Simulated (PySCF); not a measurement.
# Astatine: a sound run and one with changed settings

Sound run: At [Xe] 4f14 5d10 6s2 6p5, At⁺ [Xe] 4f14 5d10 6s2 6p4. Computed with PySCF 2.14 in def2-TZVP with the def2 core potential (60 electrons) (6s5p3d2f, 50 functions), with a scalar-relativistic core potential. The sound run starts from symmetry-adapted Hartree-Fock orbitals and uses a fine grid where one is needed.

Changed run: 6 angular points. This setting is unsound on purpose.

```
species  method  sound run (hartree)  changed run (hartree)  converged
     At     UHF           -261.36036             -261.36036        yes
     At    TPSS           -262.38841             -270.25829        yes
     At   B3LYP           -262.56098             -267.26034        yes
    At⁺     UHF           -261.03046             -261.03046        yes
    At⁺    TPSS           -262.02281             -269.31739        yes
    At⁺   B3LYP           -262.19048             -266.52636        yes
```

Ionisation energy of At:

| method | sound run (eV) | changed run (eV) |
| --- | --- | --- |
| UHF | 8.977 | 8.977 |

A coarse angular grid integrates products of high-l functions wrongly, so density functionals can shift, and the SCF can exploit the error; Hartree-Fock and MP2 need no grid.

For comparison, NIST gives 9.318 eV between the lowest levels.

Time and hardware: 16 of the runs behind this (PySCF) needed 0.04 to 2.2 s of wall time each (median 0.21 s), on one thread of Arm Neoverse V1. The hosts were shared, so the times are rough. Work shared with other runs, such as the integrals, isn't counted.
